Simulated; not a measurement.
**Energy profile**

The step: CH₈AlN ([CH3][AlH2][NH3]) + H₂O → AlNH₆O ([NH2][AlH2][OH2]) + CH₄; bonds formed: Al1–O6, C2–H7; bonds broken: Al1–C2, H7–N8 (atoms numbered as in the saddle structure below).

```json
{"atom": "Al1", "x (Å)": "-0.5113", "y (Å)": "0.0160", "z (Å)": "-0.0053"}
{"atom": "C2", "x (Å)": "0.7311", "y (Å)": "-1.7546", "z (Å)": "0.5146"}
{"atom": "H3", "x (Å)": "-1.2048", "y (Å)": "-0.5574", "z (Å)": "-1.3307"}
{"atom": "H4", "x (Å)": "-1.2083", "y (Å)": "0.2532", "z (Å)": "1.4175"}
{"atom": "H5", "x (Å)": "-2.1005", "y (Å)": "2.1168", "z (Å)": "0.1790"}
{"atom": "O6", "x (Å)": "-1.5333", "y (Å)": "1.9403", "z (Å)": "-0.5788"}
{"atom": "H7", "x (Å)": "1.2650", "y (Å)": "-0.4513", "z (Å)": "0.1347"}
{"atom": "N8", "x (Å)": "1.2422", "y (Å)": "0.7827", "z (Å)": "-0.2253"}
{"atom": "H9", "x (Å)": "1.2380", "y (Å)": "-2.3692", "z (Å)": "-0.2359"}
{"atom": "H10", "x (Å)": "1.2492", "y (Å)": "-1.8687", "z (Å)": "1.4718"}
{"atom": "H11", "x (Å)": "-0.2550", "y (Å)": "-2.2201", "z (Å)": "0.6578"}
{"atom": "H12", "x (Å)": "-2.1153", "y (Å)": "1.6644", "z (Å)": "-1.2945"}
{"atom": "H13", "x (Å)": "1.6029", "y (Å)": "0.9939", "z (Å)": "-1.1455"}
{"atom": "H14", "x (Å)": "1.6003", "y (Å)": "1.4538", "z (Å)": "0.4404"}
```

Electronic energies by CCSD(T) at an estimated basis limit (MP2 extrapolated from triple and quadruple zeta, plus CCSD(T) − MP2 in triple zeta), on PBE0-D4/def2-TZVP structures; CH10AlNO, singlet; no counterpoise correction. Basis: def2-TZVPP and def2-QZVPP; cores frozen in the correlated methods. Extrapolation: Hartree–Fock as exp(−7.88 √X), correlation as X^−2.97.

Question: Give the profile in kJ/mol, counted from the separated reactants. (To be estimated.)

Answer: The calculation gives:
```csv
point,kJ/mol
"separated: CH8AlN (linked as [CH3][AlH2][NH3]; Al1, C2, H3, H4, H7, N8, H9, H10, H11, H13, H14; singlet) + H2O (H5, O6, H12; singlet)",0.0
start structure,-41.6
saddle,111.5
end structure,-57.2
"separated: AlNH6O (linked as [NH2][AlH2][OH2]; Al1, H3, H4, H5, O6, N8, H12, H13, H14; singlet) + CH4 (C2, H7, H9, H10, H11; singlet)",-53.3
```

T1 diagnostic: at most 0.010.

For scale, one of the runs: CCSD(T)/def2-TZVPP, 275 basis functions, launched by `dft run in.yaml --threads 8 --pin off --events-out ev --progress --plain --max-ram 19148MiB`. Time: 26 s of wall clock on 8 CPU threads of an Intel Xeon 6975P-C; the host was shared. Peak host memory: 8.4 GiB.
